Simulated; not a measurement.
Results of a calculation; reference values are marked as such.
Trend from Be+ to Ra+: ionisation energy by Delta-SCF between NIST ground configurations, and size. Code: a radial shooting solver on a logarithmic mesh with Libxc functionals. Model: Dirac Kohn-Sham, PBE, spin-unpolarised, spherical densities, point nucleus.

species  configuration  configuration of the ion  IE (eV)  NIST (eV)  kind  outermost  <r> outermost (bohr)  r at 0.001 e/bohr^3 (bohr)
Be+           [He] 2s1                      [He]   17.948     18.211  exp.      2s1/2                  2.29                        3.46
Mg+           [Ne] 3s1                      [Ne]   15.025     15.035  exp.      3s1/2                  2.79                        3.81
Ca+           [Ar] 4s1                      [Ar]   11.820     11.872  exp.      4s1/2                  3.60                        4.30
Sr+           [Kr] 5s1                      [Kr]   11.005     11.030  exp.      5s1/2                  3.90                        4.47
Ba+           [Xe] 6s1                      [Xe]    9.978     10.004  exp.      6s1/2                  4.33                        4.71
Ra+           [Rn] 7s1                      [Rn]   10.130     10.147  exp.      7s1/2                  4.31                        4.78

Reference values: NIST Atomic Spectra Database (exp. = measured, semi-emp. = semi-empirical, theory = theoretical value adopted there). Spin polarisation and multiplet splitting are left out, so open shells lie too high by an amount that depends on their filling. Nuclear size, the Breit interaction and QED, all absent here, shift the 1s and 2s values of heavy ions.

Beside tabulated values, note that spin-unpolarised runs miss the spin-polarisation part of the exchange energy of open shells.

Run times: 12 timed runs behind this needed 0.02 to 0.18 s of wall time each (median 0.09 s), on one thread (processor not recorded).
